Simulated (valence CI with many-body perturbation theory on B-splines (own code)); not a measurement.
**E1 transitions of Lr LXXIII**

Calculated by relativistic CI+MBPT: three valence electrons over a frozen Dirac-Fock core [Ar] 3d10, radial functions for each j: 11 s, 11 p, 9 d, 7 f, 5 g, 2 h, 1 i, with the one-electron correlation potential Σ1, the two-electron term Σ2, the three-electron term Σ3, Breit, model QED; selected CI, second order for the rest (own B-spline code, finite nucleus).

No measured spectrum was set against this ion. As an estimate, large intervals hold to a few tenths of a per cent, small ones and those within an open d or f shell to about a per cent.

Lines 101 to 150 of 280 in falling wavelength, among levels below 144.00 Ry, chosen from the strongest by gf and those to the six lowest levels. Wavelengths and rates use the calculated energies. Electric multipoles are in the length gauge, E1 and E2 with the static RPA response of the core. Weak lines are less certain than strong ones. Lines between different terms over intervals too small for the method are left out, as are lines whose strength nearly cancels. Where a level lies close to another of its J and parity, the split of strength between their lines is uncertain. The highest levels of a list are the least certain.

Levels are named by their leading jj configuration (3d3/2^4 stands for four electrons in 3d with j = 3/2), which in mixed levels can hold well under half, so a name can repeat and another be missing. Letters in brackets count levels of one name in rising energy.

| λ vac (Å) | Upper | Lower | A (s⁻¹) | S (a.u.) with core polarisation | S without |
| --- | --- | --- | --- | --- | --- |
| 32.36 | (4s^2 4d5/2) J=5/2 | (4s^2 4p3/2) J=3/2 | 1.49e+12 | 1.50e-01 | 1.56e-01 |
| 32.24 | (4s 4p1/2 4f5/2) J=3/2 | (4s 4p1/2 4d3/2) J=1/2 | 7.61e+11 | 5.04e-02 | 5.24e-02 |
| 32.22 | (4p1/2 4p3/2 4d5/2) J=5/2 [b] | (4p1/2 4p3/2^2) J=5/2 | 2.80e+11 | 2.77e-02 | 2.89e-02 |
| 32.21 | (4s^2 4f5/2) J=5/2 | (4s^2 4d3/2) J=3/2 | 8.42e+11 | 8.33e-02 | 8.67e-02 |
| 32.21 | (4s 4p1/2 4d5/2) J=5/2 [a] | (4s 4p1/2 4p3/2) J=3/2 [a] | 1.38e+12 | 1.36e-01 | 1.42e-01 |
| 32.17 | (4p1/2 4p3/2 4d5/2) J=7/2 [b] | (4p1/2 4p3/2^2) J=5/2 | 2.08e+12 | 2.73e-01 | 2.84e-01 |
| 32.14 | (4s 4p3/2 4d5/2) J=3/2 [b] | (4s 4p3/2^2) J=1/2 | 1.24e+12 | 8.11e-02 | 8.44e-02 |
| 32.10 | (4s 4p3/2 4d5/2) J=5/2 [b] | (4s 4p3/2^2) J=3/2 | 2.47e+12 | 2.42e-01 | 2.52e-01 |
| 32.07 | (4p1/2 4p3/2 4d5/2) J=5/2 [b] | (4p1/2 4p3/2^2) J=3/2 | 2.28e+12 | 2.23e-01 | 2.32e-01 |
| 32.04 | (4s 4p3/2 4d5/2) J=7/2 [a] | (4s 4p3/2^2) J=5/2 | 1.37e+12 | 1.77e-01 | 1.85e-01 |
| 31.85 | (4s 4p3/2 4d5/2) J=3/2 [a] | (4s 4p3/2^2) J=5/2 | 2.41e+11 | 1.54e-02 | 1.61e-02 |
| 31.69 | (4s 4p1/2 4d5/2) J=5/2 [b] | (4s 4p1/2 4p3/2) J=5/2 | 2.66e+11 | 2.51e-02 | 2.61e-02 |
| 31.67 | (4p1/2 4p3/2 4d5/2) J=3/2 [b] | (4p1/2 4p3/2^2) J=5/2 | 1.48e+11 | 9.27e-03 | 9.66e-03 |
| 31.50 | (4s 4p1/2 4d5/2) J=3/2 | (4s 4p1/2 4p3/2) J=5/2 | 3.56e+10 | 2.20e-03 | 2.30e-03 |
| 31.31 | (4p1/2^2 4f5/2) J=5/2 | (4p1/2^2 4d3/2) J=3/2 | 6.96e+11 | 6.32e-02 | 6.58e-02 |
| 31.23 | (4s 4p1/2 4f5/2) J=7/2 | (4s 4p1/2 4d3/2) J=5/2 | 9.35e+11 | 1.13e-01 | 1.17e-01 |
| 31.14 | (4s 4p3/2 4d3/2) J=5/2 [a] | (4p1/2^2 4d3/2) J=3/2 | 3.50e+11 | 3.13e-02 | 3.25e-02 |
| 31.07 | (4s 4p1/2 4f5/2) J=5/2 [a] | (4s 4p1/2 4d3/2) J=3/2 [a] | 1.01e+12 | 8.97e-02 | 9.33e-02 |
| 31.03 | (4s 4p3/2 4d5/2) J=7/2 [b] | (4s 4p3/2^2) J=5/2 | 1.17e+12 | 1.38e-01 | 1.44e-01 |
| 30.65 | (4s 4p1/2 4f5/2) J=5/2 [b] | (4s 4p1/2 4d3/2) J=5/2 | 2.11e+11 | 1.80e-02 | 1.88e-02 |
| 30.57 | (4s 4p1/2 4d5/2) J=5/2 [b] | (4s 4p1/2 4p3/2) J=3/2 [a] | 1.17e+10 | 9.86e-04 | 1.03e-03 |
| 30.39 | (4s 4p1/2 4d5/2) J=3/2 | (4s 4p1/2 4p3/2) J=3/2 [a] | 1.29e+11 | 7.14e-03 | 7.45e-03 |
| 30.33 | (4s^2 4p3/2) J=3/2 | (4s 4p1/2^2) J=1/2 | 1.57e+09 | 8.66e-05 | 9.04e-05 |
| 26.66 | (4s^2 4f5/2) J=5/2 | (4s 4p1/2 4p3/2) J=3/2 [b] | 7.59e+10 | 4.26e-03 | 4.45e-03 |
| 25.67 | (4s^2 4f5/2) J=5/2 | (4s 4p1/2 4p3/2) J=5/2 | 1.20e+06 | 6.01e-08 | 6.17e-08 |
| 24.93 | (4s^2 4f5/2) J=5/2 | (4s 4p1/2 4p3/2) J=3/2 [a] | 2.81e+09 | 1.29e-04 | 1.35e-04 |
| 23.85 | (4s^2 4f7/2) J=7/2 | (4s 4p1/2 4p3/2) J=5/2 | 3.36e+07 | 1.80e-06 | 1.84e-06 |
| 19.79 | (4p1/2^2 4d3/2) J=3/2 | (4s^2 4p3/2) J=3/2 | 3.23e+08 | 4.94e-06 | 5.17e-06 |
| 16.51 | (4s 4p1/2 4p3/2) J=3/2 [a] | (4s^2 4p1/2) J=1/2 | 1.31e+11 | 1.16e-03 | 1.21e-03 |
| 16.50 | (4p1/2^2 4d5/2) J=5/2 | (4s^2 4p3/2) J=3/2 | 3.05e+10 | 4.05e-04 | 4.24e-04 |
| 16.46 | (4p1/2 4p3/2 4d5/2) J=7/2 [a] | (4s 4p1/2 4d5/2) J=5/2 [b] | 5.93e+11 | 1.05e-02 | 1.09e-02 |
| 16.43 | (4s 4p3/2 4d5/2) J=5/2 [a] | (4s^2 4d5/2) J=5/2 | 2.15e+12 | 2.83e-02 | 2.96e-02 |
| 16.35 | (4s 4p3/2^2) J=5/2 | (4s^2 4p3/2) J=3/2 | 3.40e+12 | 4.40e-02 | 4.60e-02 |
| 16.29 | (4p1/2 4p3/2 4d5/2) J=3/2 [a] | (4s 4p1/2 4d5/2) J=3/2 | 5.08e+12 | 4.33e-02 | 4.53e-02 |
| 16.26 | (4s 4p3/2 4d5/2) J=7/2 [a] | (4s^2 4d5/2) J=5/2 | 1.15e+12 | 1.95e-02 | 2.03e-02 |
| 16.26 | (4p1/2 4p3/2 4d5/2) J=7/2 [a] | (4s 4p1/2 4d5/2) J=7/2 | 5.80e+11 | 9.85e-03 | 1.03e-02 |
| 16.24 | (4p1/2 4p3/2^2) J=3/2 | (4s 4p1/2 4p3/2) J=1/2 | 6.99e+12 | 5.91e-02 | 6.18e-02 |
| 16.22 | (4s 4p3/2 4d5/2) J=3/2 [a] | (4s^2 4d5/2) J=5/2 | 1.35e+12 | 1.14e-02 | 1.19e-02 |
| 16.20 | (4p1/2 4p3/2 4d5/2) J=5/2 [a] | (4s 4p1/2 4d5/2) J=5/2 [b] | 5.03e+12 | 6.32e-02 | 6.61e-02 |
| 16.18 | (4p1/2 4p3/2^2) J=3/2 | (4s 4p1/2 4p3/2) J=3/2 [b] | 1.15e+12 | 9.63e-03 | 1.01e-02 |
| 16.16 | (4p1/2 4p3/2 4d5/2) J=9/2 | (4s 4p1/2 4d5/2) J=7/2 | 5.90e+12 | 1.23e-01 | 1.28e-01 |
| 16.14 | (4p1/2 4p3/2^2) J=5/2 | (4s 4p1/2 4p3/2) J=3/2 [b] | 6.69e+12 | 8.33e-02 | 8.71e-02 |
| 16.11 | (4p1/2 4p3/2 4d3/2) J=5/2 [a] | (4s 4p1/2 4d3/2) J=5/2 | 3.06e+12 | 3.78e-02 | 3.95e-02 |
| 16.03 | (4p1/2 4p3/2 4d3/2) J=3/2 [a] | (4s 4p1/2 4d3/2) J=5/2 | 2.05e+12 | 1.66e-02 | 1.74e-02 |
| 16.02 | (4p1/2 4p3/2 4d5/2) J=7/2 [a] | (4s 4p1/2 4d5/2) J=5/2 [a] | 8.08e+12 | 1.31e-01 | 1.37e-01 |
| 16.00 | (4p1/2 4p3/2 4d5/2) J=5/2 [a] | (4s 4p1/2 4d5/2) J=7/2 | 1.73e+12 | 2.09e-02 | 2.19e-02 |
| 16.00 | (4s 4p3/2 4d5/2) J=7/2 [b] | (4s^2 4d5/2) J=5/2 | 1.18e+13 | 1.91e-01 | 2.00e-01 |
| 15.98 | (4p1/2 4p3/2 4d3/2) J=3/2 [b] | (4s 4p1/2 4d3/2) J=3/2 [b] | 2.21e+12 | 1.78e-02 | 1.86e-02 |
| 15.95 | (4p1/2 4p3/2 4d5/2) J=5/2 [b] | (4s 4p1/2 4d5/2) J=3/2 | 3.14e+12 | 3.78e-02 | 3.95e-02 |
| 15.95 | (4p1/2 4p3/2 4d3/2) J=5/2 [b] | (4s 4p1/2 4d3/2) J=3/2 [b] | 9.28e+12 | 1.12e-01 | 1.17e-01 |

The run behind this took 1.9 min on one thread of Arm Neoverse V1. The host was shared with other jobs, which can slow a run.
